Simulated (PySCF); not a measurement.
Isomers of C2H5BrOSi. Theory: PBE0-D3(BJ)/def2-SVP geometry optimisation, gas phase (PySCF). One conformer each; no zero-point energy, no entropy. No frequencies were run at this level. Point groups hold within 0.08 Å.

Problem. Rank from lowest to highest electronic energy at this level (kcal/mol).
A. `[CH2:1]=[CH:2][O:3][SiH2:4][Br:5]` with C1–C2–O3–Si4 13°, C2–O3–Si4–Br5 -71°
B. `[SiH3:1][O:2]/[CH:3]=[CH:4]\[Br:5]` with Si1–O2–C3–C4 16°
C. `[O:1]=[CH:2][CH2:3][SiH2:4][Br:5]` with O1–C2–C3–Si4 -1°, C2–C3–Si4–Br5 179°
D. `[O:1]=[CH:2][SiH2:3][CH2:4][Br:5]` with O1–C2–Si3–C4 -1°, C2–Si3–C4–Br5 180°

Solution. A (0.0), C (6.3), B (36.3), D (49.0).

As drawn, the lowest has an Si–O bond and a C=C bond outside aromatic rings, which the highest lacks; the highest has a C=O bond and an Si–C bond, which the lowest lacks.

```json
{"SMILES": "C=CO[SiH2]Br", "E (Eh)": "-3017.03660", "E rel (kcal/mol)": "0.0", "dipole (D)": "1.19", "point group": "C1", "A, B, C (MHz)": "4763, 1354, 1133"}
{"SMILES": "O=CC[SiH2]Br", "E (Eh)": "-3017.02654", "E rel (kcal/mol)": "6.3", "dipole (D)": "2.31", "point group": "–", "A, B, C (MHz)": "10843, 895.1, 839.5"}
{"SMILES": "[SiH3]O/C=C\\Br", "E (Eh)": "-3016.97871", "E rel (kcal/mol)": "36.3", "dipole (D)": "0.65", "point group": "–", "A, B, C (MHz)": "4373, 1493, 1130"}
{"SMILES": "O=C[SiH2]CBr", "E (Eh)": "-3016.95845", "E rel (kcal/mol)": "49.0", "dipole (D)": "1.47", "point group": "Cs", "A, B, C (MHz)": "8689, 865.0, 798.1"}
```

Problem. How do the relative energies change in single points at KT2/pcSseg-2 (no added dispersion term) on the same geometries?

Solution. 
```
        SMILES  PBE0-D3(BJ)/def2-SVP (kcal/mol)  KT2/pcSseg-2 (kcal/mol)  shift
  C=CO[SiH2]Br                              0.0                      0.0    0.0
  O=CC[SiH2]Br                              6.3                     11.1   +4.8
[SiH3]O/C=C\Br                             36.3                     36.9   +0.6
  O=C[SiH2]CBr                             49.0                     50.9   +1.9
```

Each column counts from its own lowest isomer. The order is unchanged; the largest shift is 4.8 kcal/mol.

Wall-clock times with 10 atoms in the input: KT2/pcSseg-2 NMR shielding (4 runs), 44 to 77 s each; PBE0-D3(BJ)/def2-SVP geometry optimisation (4 runs), 37 s to 1.9 min each. They ran on one thread of various Arm Neoverse processors (where recorded). This isn't a like-for-like benchmark. Some hosts were shared, so the times are rough.
